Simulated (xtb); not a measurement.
xtb was given this input, a closed-shell singlet run of AsF3 at a geometry made for its triplet state (one F–As–F angle is nearly straight), not at the pyramidal ground-state structure:
```
$ xtb mol.xyz --gfn 0 --chrg 0 --uhf 0 --json

# file mol.xyz
4

F     -1.75854617    -0.86921053     0.20925575
As     0.07555063    -0.21534643     0.07876260
F      1.94209977     0.34601691    -0.01789853
F     -0.46057259     1.31279719    -0.48015343
```

**Question.** What is the computed HOMO-LUMO gap (GFN0-xTB run with xtb)?

**Answer.** 1.77 eV

**Question.** What total energy does GFN0-xTB give?

**Answer.** -14.1029 Eh

**Question.** What is the computed partial charges in atom order (GFN0-xTB)?

**Answer.** F1 -0.09, As2 0.28, F3 -0.09, F4 -0.09
